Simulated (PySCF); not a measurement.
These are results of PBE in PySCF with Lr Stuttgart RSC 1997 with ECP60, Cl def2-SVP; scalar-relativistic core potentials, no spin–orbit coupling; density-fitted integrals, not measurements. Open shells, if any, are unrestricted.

Q: What shape and geometry does isolated singlet LrCl₃ take (every ligand bound to Lr)?

A: Formally Lr is in oxidation state +3, d0. A d0 centre has no lone pair, yet it is C3v rather than trigonal planar: covalent bonding through the d orbitals favours lower symmetry. The polar-tensor charge on Lr, 1.71, is far below the formal one. The lowest minimum found is a singlet of C3v symmetry with Lr–Cl 2.428 Å (×3); Cl–Lr–Cl 115.4° (×3). Its harmonic wavenumbers are 39 (a1), 83 (e), 331 (a1), 337 (e) cm⁻¹ and its dipole moment is 3.25 D.

Stability towards spin polarisation was not tested. Other isomers or separated fragments may lie lower. No spin–orbit coupling is included, which matters more the heavier the element.

Cost: the PySCF run behind this (4 atoms in its input) took 68 s on 4 threads (processor not recorded).
